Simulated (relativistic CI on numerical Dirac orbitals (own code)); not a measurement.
Ra49+: sensitivity of the levels to the model

Base calculation: Dirac-Coulomb-Breit CI, KLI orbitals optimised for each configuration, model QED (radiative potential, 1s self-energy scaled to tabulated hydrogen-like ionisation energies), unscaled Slater integrals.

CI space (outside the closed core [Ar] 3d10): 4s2.4p6.4d3, 4s2.4p6.4d2.4f, 4s2.4p5.4d4, 4s.4p6.4d4, 4s.4p6.4d3.4f, 4s2.4p6.4d2.5s, 4s2.4p6.4d.4f.5s, 4s2.4p6.4d2.5p, 4s2.4p6.4d2.5d, 4s2.4p5.4d3.5s, 4s2.4p6.4d.4f2, 4s2.4p6.4f3, 4s.4p6.4d.4f3, 4s2.4p6.4f2.5s, 4s2.4p6.4f2.5p, 4s2.4p6.4d.5s2, 4s2.4p6.4f.5s2, 4s.4p6.4d.4f.5s2, 4s2.4p6.5s2.5p. Double excitations out of closed p, d and f shells are left out; levels of such configurations are missing from the list, as are those of other unlisted configurations, and high levels can miss mixing partners. These lack a partner that the ground configuration has and come out too high: 4s2.4p6.4d2.5d, 4s2.4p5.4d3.5s.

The lowest level and the first level of each name with at least 55 % of one term (blank where a level has no safe partner in the second run):

| Level | Base (cm⁻¹) | Shift (cm⁻¹) |
| --- | --- | --- |
| 4s2.4p6.4d3 4F_3/2 | 0 | 0 |
| 4s2.4p6.4d3 4F_5/2 | 340021 | -2157 |
| 4s2.4p6.4d3 4P_1/2 | 385680 | +1243 |
| 4s2.4p6.4d3 4F_7/2 | 716960 | -2798 |
| 4s2.4p6.4d3 2P_1/2 | 767086 | +1350 |
| 4s2.4p6.4d3 2H_11/2 | 782119 | -4645 |
| 4s2.4p6.4d3 2F_7/2 | 813950 | +802 |
| 4s2.4p6.4d3 2D_3/2 | 893830 | +5996 |
| 4s2.4p6.4d2.4f 4I°_9/2 | 2356712 |  |

At this charge energies of transitions that change n are usually good to better than 1 %, and those within a shell (Δn = 0) to a few per cent.

Q: One thing was changed in a second run, which moved the levels as shown. Which?
A. Breit term removed
B. QED terms removed
C. only the first configuration

A: C. Only the first configuration. With fewer configurations the levels that remain lose their mixing partners.

LS names give the leading component of a level, which can be under half, so a name can repeat, a term be missing and a line seem to break the LS rules.

Run times: of two timed runs behind this, the shorter needed 0.04 s of wall time and the longer 2.8 s, on one thread of AMD EPYC 9R45 (Zen 5) or Arm Neoverse N1. The hosts were shared with other jobs.
